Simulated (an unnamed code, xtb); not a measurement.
One start relaxed at several levels (xtb for GFN2-xTB, else the unnamed code in def2-TZVP; the unnamed code runs restricted): Zn(Et)2 (intended: SMILES C[CH2][Zn][CH2]C), positions of Zn1 and C9 exchanged.

```xyz
15

Zn    -0.9396    -1.5604     1.0229
C      1.0451     1.7188    -0.5824
C      2.3634     1.3006    -1.2352
H      1.2562     2.4833     0.1668
H      0.4195     2.1965    -1.3383
H      2.1980     0.5804    -2.0356
H      3.0413     0.8547    -0.5096
H      2.8664     2.1679    -1.6697
C      0.0625     0.0992     0.2732
C     -2.4547    -1.4362     0.8569
H     -0.7175    -1.7019     2.0817
H     -0.6084    -2.4694     0.5173
H     -2.7335    -1.3543    -0.1930
H     -2.8409    -0.5631     1.3806
H     -2.9576    -2.3163     1.2645
```
Charge 0, spin multiplicity 1.

Bonds are judged by distance (1.2 times the sum of covalent radii, 1.32 for bridging hydrogen, 1.5 where pieces are held stiffly; atoms across a flat four-ring of two O, N, S or halogen bridges, and doubly bridged s-block atoms, are not joined).

```tsv
level	first stationary point	lowering from it (kcal/mol)	final structure	point group	C–C bonds (Å)	C–Zn bonds (Å)	C–H bonds (Å)	lowest mode (cm⁻¹)	rough cost (core-s, shared machine)
GFN2-xTB	not proven a minimum (small imaginary modes left: 11i cm⁻¹)	0.0	lost Zn–C, C–C; formed Zn–C, C–C (bonds: 2 C–C, 10 C–H, 2 C–Zn)	C1	1.529 to 1.530	2.053 to 2.060	1.086 to 1.094	11i	-
PBE	not proven a minimum (small imaginary modes left: 14i cm⁻¹)	0.0	lost Zn–C, C–C; formed Zn–C, C–C (bonds: 2 C–C, 10 C–H, 2 C–Zn)	C1	1.532 to 1.538	1.951 to 1.962	1.100 to 1.105	14i	1000
PBE0	very flat minimum (lowest mode 7i cm⁻¹; its symmetry is not resolved)	0.0	lost Zn–C, C–C; formed Zn–C, C–C (bonds: 2 C–C, 10 C–H, 2 C–Zn)	C1	(withheld)	(withheld)	(withheld)	7i	2000
```

Task: Estimate the withheld PBE0 entries.

Result: 
- PBE0, C–C bonds (Å): 1.522 to 1.529
- PBE0, C–Zn bonds (Å): 1.946 to 1.956
- PBE0, C–H bonds (Å): 1.093 to 1.098

GFN2-xTB: The intended structure (SMILES C[CH2][Zn][CH2]C) lies 3.75 kcal/mol higher at this level.
PBE: The intended structure (SMILES C[CH2][Zn][CH2]C) lies 4.76 kcal/mol higher at this level.
PBE0: The intended structure (SMILES C[CH2][Zn][CH2]C) lies 5.09 kcal/mol higher at this level.
